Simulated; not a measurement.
Program: an electronic-structure code.

input.yaml

```yaml
crystal:
  periodic: [false, false, false]
  atoms:
    - { symbol: Cl, position_ang: [-2.497755, 1.151924, 0.130009] }
    - { symbol: B, position_ang: [-0.941886, 0.406457, 0.016342] }
    - { symbol: C, position_ang: [0.356604, 0.62577, 0.895139] }
    - { symbol: O, position_ang: [1.262328, -0.309012, 0.252374] }
    - { symbol: Si, position_ang: [0.227767, -0.915136, -0.949373] }
    - { symbol: H, position_ang: [0.764795, 1.647113, 0.853551] }
    - { symbol: H, position_ang: [0.233222, 0.372027, 1.958989] }
    - { symbol: H, position_ang: [-0.020684, -2.382919, -0.836469] }
    - { symbol: H, position_ang: [0.70411, -0.642524, -2.337763] }
magnetization:
  spin_polarized: true
basis:
  gaussian: { orbitals: "6-31G*" }
hamiltonian:
  xc: pbe0
  dispersion: d4
neb:
  order_check: false
  images: 6
  f_tol: 0.05
  max_iterations: 8
  climbing: false
  final_atoms:
    - { symbol: H, position_ang: [-0.25292662, 0.80407069, -1.58969515] }
    - { symbol: H, position_ang: [0.59235604, -2.79562272, -0.81075024] }
    - { symbol: H, position_ang: [0.03983562, 0.63928651, 1.7041556] }
    - { symbol: H, position_ang: [1.18450906, 1.34089738, 0.53028772] }
    - { symbol: Si, position_ang: [0.03543165, -1.44190747, -0.4247859] }
    - { symbol: O, position_ang: [1.13098325, -0.737375, 0.56972108] }
    - { symbol: C, position_ang: [0.43479737, 0.55836999, 0.68773928] }
    - { symbol: B, position_ang: [-0.69760597, 0.5180815, -0.49559843] }
    - { symbol: Cl, position_ang: [-2.37887941, 1.06789912, -0.18827496] }
  initial_path: idpp
```

Command:

```bash
$ dft run input.yaml --threads 2 --pin off --max-ram 3072MiB --backend cpu --events-out ev --progress --plain --runs-dir out
```

Task: What does the program answer?

Result: The program refused the input.

```
Error: 8 input errors — fix all and re-run
  1. invalid value for `neb.final_atoms`: atom 0 is H but atom 0 of crystal.atoms is Cl — the final endpoint must list the same atoms in the same order
  2. invalid value for `neb.final_atoms`: atom 1 is H but atom 1 of crystal.atoms is B — the final endpoint must list the same atoms in the same order
  3. invalid value for `neb.final_atoms`: atom 2 is H but atom 2 of crystal.atoms is C — the final endpoint must list the same atoms in the same order
  4. invalid value for `neb.final_atoms`: atom 3 is H but atom 3 of crystal.atoms is O — the final endpoint must list the same atoms in the same order
  5. invalid value for `neb.final_atoms`: atom 5 is O but atom 5 of crystal.atoms is H — the final endpoint must list the same atoms in the same order
  6. invalid value for `neb.final_atoms`: atom 6 is C but atom 6 of crystal.atoms is H — the final endpoint must list the same atoms in the same order
  7. invalid value for `neb.final_atoms`: atom 7 is B but atom 7 of crystal.atoms is H — the final endpoint must list the same atoms in the same order
  8. invalid value for `neb.final_atoms`: atom 8 is Cl but atom 8 of crystal.atoms is H — the final endpoint must list the same atoms in the same order
```

The PBE0-D4/6-31G* path search behind this (9 atoms in its input) lasted 0.02 s of wall time on 2 threads of Intel Xeon 6975P-C (Granite Rapids). The host was shared with other jobs. The program was a development build.
